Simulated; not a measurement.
The numbers below are computed, except where a source is named.
Ionisation ladder of protactinium, from Pa to Pa21+. Each ion is in the ground configuration listed by NIST, and IE = E(next ion) - E(this ion). Level of theory: Dirac Kohn-Sham, PBE, spin-unpolarised, spherical densities, point nucleus; open shells are shared between the two j in proportion to 2j + 1 (a radial shooting solver on a logarithmic mesh with Libxc functionals).

Pa: configuration [Rn] 5f2 6d1 7s2; IE, Delta-SCF (eV) 5.383; -e(HOMO) (eV) 1.946; HOMO 5f7/2; IE, NIST (eV) 5.9; kind semi-emp.; error (eV) -0.507
Pa+: configuration [Rn] 5f2 7s2; IE, Delta-SCF (eV) 13.038; -e(HOMO) (eV) 9.062; HOMO 5f7/2; IE, NIST (eV) 11.9; kind semi-emp.; error (eV) +1.138
Pa2+: configuration [Rn] 5f2 6d1; IE, Delta-SCF (eV) 17.849; -e(HOMO) (eV) 13.717; HOMO 6d5/2; IE, NIST (eV) 18.6; kind semi-emp.; error (eV) -0.751
Pa3+: configuration [Rn] 5f2; IE, Delta-SCF (eV) 30.774; -e(HOMO) (eV) 23.754; HOMO 5f7/2; IE, NIST (eV) 30.9; kind semi-emp.; error (eV) -0.126
Pa4+: configuration [Rn] 5f1; IE, Delta-SCF (eV) 45.131; -e(HOMO) (eV) 37.361; HOMO 5f7/2; IE, NIST (eV) 44.3; kind theory; error (eV) +0.831
Pa5+: configuration [Rn]; IE, Delta-SCF (eV) 77.009; -e(HOMO) (eV) 67.307; HOMO 6p3/2; IE, NIST (eV) 72; kind theory; error (eV) +5.009
Pa6+: configuration [Hg] 6p5; IE, Delta-SCF (eV) 90.057; -e(HOMO) (eV) 79.978; HOMO 6p3/2; IE, NIST (eV) 85; kind theory; error (eV) +4.957
Pa7+: configuration [Hg] 6p4; IE, Delta-SCF (eV) 103.46; -e(HOMO) (eV) 93.016; HOMO 6p3/2; IE, NIST (eV) 99; kind theory; error (eV) +4.6
Pa8+: configuration [Hg] 6p3; IE, Delta-SCF (eV) 117.18; -e(HOMO) (eV) 106.39; HOMO 6p3/2; IE, NIST (eV) 111; kind theory; error (eV) +6.2
Pa9+: configuration [Hg] 6p2; IE, Delta-SCF (eV) 131.20; -e(HOMO) (eV) 120.05; HOMO 6p3/2; IE, NIST (eV) 137; kind theory; error (eV) -5.8
Pa10+: configuration [Hg] 6p1; IE, Delta-SCF (eV) 145.49; -e(HOMO) (eV) 134.01; HOMO 6p3/2; IE, NIST (eV) 153; kind theory; error (eV) -7.5
Pa11+: configuration [Hg]; IE, Delta-SCF (eV) 191.03; -e(HOMO) (eV) 182.75; HOMO 6s1/2; IE, NIST (eV) 187; kind theory; error (eV) +4.0
Pa12+: configuration [Xe] 4f14 5d10 6s1; IE, Delta-SCF (eV) 207.78; -e(HOMO) (eV) 199.36; HOMO 6s1/2; IE, NIST (eV) 203; kind theory; error (eV) +4.8
Pa13+: configuration [Xe] 4f14 5d10; IE, Delta-SCF (eV) 295.88; -e(HOMO) (eV) 280.03; HOMO 5d5/2; IE, NIST (eV) 292; kind theory; error (eV) +3.9
Pa14+: configuration [Xe] 4f14 5d9; IE, Delta-SCF (eV) 321.40; -e(HOMO) (eV) 305.20; HOMO 5d5/2; IE, NIST (eV) 316; kind theory; error (eV) +5.4
Pa15+: configuration [Xe] 4f14 5d8; IE, Delta-SCF (eV) 347.39; -e(HOMO) (eV) 330.85; HOMO 5d5/2; IE, NIST (eV) 342; kind theory; error (eV) +5.4
Pa16+: configuration [Xe] 4f14 5d7; IE, Delta-SCF (eV) 373.83; -e(HOMO) (eV) 356.96; HOMO 5d5/2; IE, NIST (eV) 369; kind theory; error (eV) +4.8
Pa17+: configuration [Xe] 4f14 5d6; IE, Delta-SCF (eV) 400.71; -e(HOMO) (eV) 383.51; HOMO 5d5/2; IE, NIST (eV) 395; kind theory; error (eV) +5.7
Pa18+: configuration [Xe] 4f14 5d5; IE, Delta-SCF (eV) 428.01; -e(HOMO) (eV) 410.50; HOMO 5d5/2; IE, NIST (eV) 423; kind theory; error (eV) +5.0
Pa19+: configuration [Xe] 4f14 5d4; IE, Delta-SCF (eV) 455.72; -e(HOMO) (eV) 437.89; HOMO 5d5/2; IE, NIST (eV) 460; kind theory; error (eV) -4.3
Pa20+: configuration [Xe] 4f14 5d3; IE, Delta-SCF (eV) 483.82; -e(HOMO) (eV) 465.69; HOMO 5d5/2; IE, NIST (eV) 488; kind theory; error (eV) -4.2
Pa21+: configuration [Xe] 4f14 5d2; IE, Delta-SCF (eV) 512.30; -e(HOMO) (eV) 493.86; HOMO 5d5/2; IE, NIST (eV) 518; kind theory; error (eV) -5.7

Reference values: NIST Atomic Spectra Database (exp. = measured, semi-emp. = semi-empirical, theory = theoretical value adopted there). Errors are taken from the NIST values before rounding. The ionisation energy per charge of the ion left behind rises most, in proportion, at Pa5+ ([Rn]), from 9.026 to 12.835 eV. Against the entries that are not theoretical the mean signed error is -0.9 % and the largest +9.6 %. Spin polarisation and multiplet splitting are left out, so open shells lie too high by an amount that depends on their filling. Sharing an open shell by 2j + 1 raises it above the true ground level by a part of the spin-orbit splitting, which enters the differences from NIST.

Beside tabulated values, note that spin-unpolarised runs miss the spin-polarisation part of the exchange energy of open shells.

Cost: 23 timed runs behind this took 0.18 to 0.26 s of wall time each (median 0.2 s), on one thread (processor not recorded).
